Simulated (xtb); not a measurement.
C6H7, charge +1, singlet, geometry from GFN2-xTB (a state made from the parent by changing its charge); GFN2-xTB run with xtb 6.7.1.

A correct input:

The xtb input:
```
$ xtb mol.xyz --gfn 2 --chrg 1 --uhf 0 --json

# file mol.xyz
13

C     -0.01515903    -1.21919119    -0.24620081
C      1.22176268    -0.94216196    -0.24474904
C      1.29338382     0.57718316    -0.19479890
C      0.24647538     1.28980862     0.18217952
C     -1.07919537     0.70105320     0.52124576
C     -1.31864262    -0.71740437    -0.14373502
H      2.13142724    -1.50738160    -0.28876970
H      2.26012098     0.96916819    -0.46559405
H      0.34344149     2.35908445     0.32018135
H     -1.89358271     1.33284049     0.16184182
H     -1.16426677     0.65055858     1.61181948
H     -1.81210227    -0.65192459    -1.11806823
H     -1.95678691    -1.28807024     0.53494007
```

It converges to -15.85192 Eh.

Edit:
```diff
-$ xtb mol.xyz --gfn 2 --chrg 1 --uhf 0 --json
+$ xtb mol.xyz --gfn 2 --chrg 1 --uhf 0 --solvent --json
```

Q: What happens when this is run?

A: An option is misspelt. The program ignores the option; the run is otherwise unchanged.

Edit:
```diff
-H     -1.89358271     1.33284049     0.16184182
+H    -1.44566967    0.98535748    0.35951399
```

Q: What happens when this is run?

A: Atom 10 was placed far too close to atom 5. The run ends without an error, but with the wrong result: -14.74631 Eh against -15.85192 Eh for the correct input (693.8 kcal/mol). Signs: gap 1.84 eV in place of 1.74 eV; gradient norm 5.652 Eh/bohr in place of 0.000 Eh/bohr.

Edit:
```diff
-$ xtb mol.xyz --gfn 2 --chrg 1 --uhf 0 --json
+$ xtb mol.xyz --gfn 2 --chrg 1 --uhf 0 --iterations 3 --json
```

Q: What does the program do after this edit?

A: --iterations 3 is too few SCF cycles. The run doesn't converge: `-1- scf: Self consistent charge iterator did not converge`.

Edit:
```diff
-$ xtb mol.xyz --gfn 2 --chrg 1 --uhf 0 --json
+$ xtb mol.xyz --gfn 2 --chrg 1 --uhf 1 --json
```

Q: Predict the outcome of the edited job.

A: --uhf was given the multiplicity, not the number of unpaired electrons. The program accepts it and gives the same energy as the correct input, -15.85192 Eh, so here the slip does no harm.
